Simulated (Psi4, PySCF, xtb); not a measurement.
Relaxed torsion scan: SMILES c1(C=O)ccc([Si](C)(C)C)s1 (C8H12OSSi), singlet. Scanned: dihedral S11–C8–C9–O10; all other coordinates were relaxed at GFN2-xTB. Points at φ and −φ are mirror images. Heavy atoms are numbered in the order of the SMILES C[Si](C)(C)c1ccc(C=O)s1, hydrogens after them in the order of the atoms that carry them; the mirror image has the same energies with the sign of each dihedral reversed.

Computed with: PBE/def2-SVP // GFN2-xTB (Psi4); RKS-B3LYP/6-31G* = restricted B3LYP/6-31G*, spherical d, density fitting // GFN2-xTB (PySCF 2.14.0); GFN1-xTB // GFN2-xTB (xtb); PBE-D3(BJ)/def2-SVP // GFN2-xTB (Psi4).

Energies relative to the lowest point of each profile, in kJ/mol:

```json
[
 {"φ / °": "-160", "PBE/def2-SVP": "7.5", "RKS-B3LYP/6-31G*": "9.8", "GFN1-xTB": "2.9"},
 {"φ / °": "-140", "PBE/def2-SVP": "19.4", "RKS-B3LYP/6-31G*": "21.0", "GFN1-xTB": "11.1"},
 {"φ / °": "-100", "PBE/def2-SVP": "49.5", "RKS-B3LYP/6-31G*": "48.2", "GFN1-xTB": "30.4"},
 {"φ / °": "-80", "PBE/def2-SVP": "49.3", "RKS-B3LYP/6-31G*": "47.7", "GFN1-xTB": "30.5"},
 {"φ / °": "-60", "PBE/def2-SVP": "35.9", "RKS-B3LYP/6-31G*": "35.0", "GFN1-xTB": "22.7"},
 {"φ / °": "-20", "PBE/def2-SVP": "5.1", "RKS-B3LYP/6-31G*": "5.0", "GFN1-xTB": "4.3"},
 {"φ / °": "20", "PBE/def2-SVP": "5.1", "RKS-B3LYP/6-31G*": "5.0", "GFN1-xTB": "4.3"},
 {"φ / °": "60", "PBE/def2-SVP": "35.9", "RKS-B3LYP/6-31G*": "35.0", "GFN1-xTB": "22.7"},
 {"φ / °": "80", "PBE/def2-SVP": "49.3", "RKS-B3LYP/6-31G*": "47.7", "GFN1-xTB": "30.5"},
 {"φ / °": "100", "PBE/def2-SVP": "49.5", "RKS-B3LYP/6-31G*": "48.2", "GFN1-xTB": "30.4"},
 {"φ / °": "140", "PBE/def2-SVP": "19.4", "RKS-B3LYP/6-31G*": "21.0", "GFN1-xTB": "11.1"},
 {"φ / °": "180", "PBE/def2-SVP": "3.2", "RKS-B3LYP/6-31G*": "5.7", "GFN1-xTB": "0.0"}
]
```

Task: Predict the corresponding PBE-D3(BJ)/def2-SVP column.

Result: -160: 7.6; -140: 19.5; -100: 49.7; -80: 49.6; -60: 36.1; -20: 5.2; 20: 5.2; 60: 36.1; 80: 49.6; 100: 49.7; 140: 19.5; 180: 3.2 (kJ/mol).
